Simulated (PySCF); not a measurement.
Geometry:
```
atom   x (Å)   y (Å)   z (Å)
 Zr1  -0.290  -0.457  -1.488
  C2   0.346   0.517   0.718
  C3   1.200   1.739   0.796
  C4  -1.075   0.480   0.673
  C5  -1.491  -0.872   0.631
  C6  -0.331  -1.686   0.655
  C7   0.797  -0.832   0.711
  H8   2.207   1.547   0.400
  H9   1.304   2.061   1.846
 H10   0.760   2.574   0.232
 H11  -1.731   1.349   0.671
 H12  -2.519  -1.226   0.568
 H13  -0.313  -2.775   0.619
 H14   1.839  -1.148   0.738
 I15   2.248  -0.525  -2.495
 I16  -1.380   1.800  -2.564
 I17  -1.598  -2.547  -2.650
```

Method: PBE0-D3(BJ)/def2-SVP geometry, GIAO PBE0/pcSseg-1 (def2-TZVP on I, def2-TZVP on Zr) shieldings, in PySCF 2.14.0 with density-fitted response routines (fast rotation and ring inversion assumed for equivalent nuclei, isolated molecule, scalar relativity only through the core potential, a single conformation).

Chemical shifts δ = σref − σ; TMS for $^{13}$C (σref 184.41), $^{1}$H (σref 31.27), all at this level.

```json
{"atoms": "C2", "nucleus": "$^{13}$C", "count": "1", "δ (ppm)": "136.1"}
{"atoms": "H11/H14", "nucleus": "$^{1}$H", "count": "2", "δ (ppm)": "6.91"}
{"atoms": "H8/H9/H10", "nucleus": "$^{1}$H", "count": "3", "δ (ppm)": "2.38"}
{"atoms": "H12/H13", "nucleus": "$^{1}$H", "count": "2", "δ (ppm)": "?"}
{"atoms": "C4/C7", "nucleus": "$^{13}$C", "count": "2", "δ (ppm)": "120.6"}
{"atoms": "C5/C6", "nucleus": "$^{13}$C", "count": "2", "δ (ppm)": "?"}
{"atoms": "C3", "nucleus": "$^{13}$C", "count": "1", "δ (ppm)": "19.3"}
```

Problem. Fill in the missing shifts.

Solution. 
- C5/C6: 120.2 ppm, carbon bonded to 2 C, Zr, H
- H12/H13: 6.69 ppm, hydrogen on a carbon bonded to 2 C, Zr

I, Zr is described by an effective core potential, so it has no shielding of its own here; spin–orbit effects on the atoms bonded to it, which can be large, are absent, and the values of these neighbours are rough. Shifts are as computed, not scaled to solution data. Of 1211 compounds with measured shifts, 218 miss one by over three times the rms of a fit or turn the order of signals round; such compounds aren't used in these exercises.

The PySCF run behind this (17 atoms in its input) needed 8.6 min of wall time on one thread of Intel Xeon at 2.5 GHz, with a peak memory of 1.8 GiB. The host was shared with other jobs.
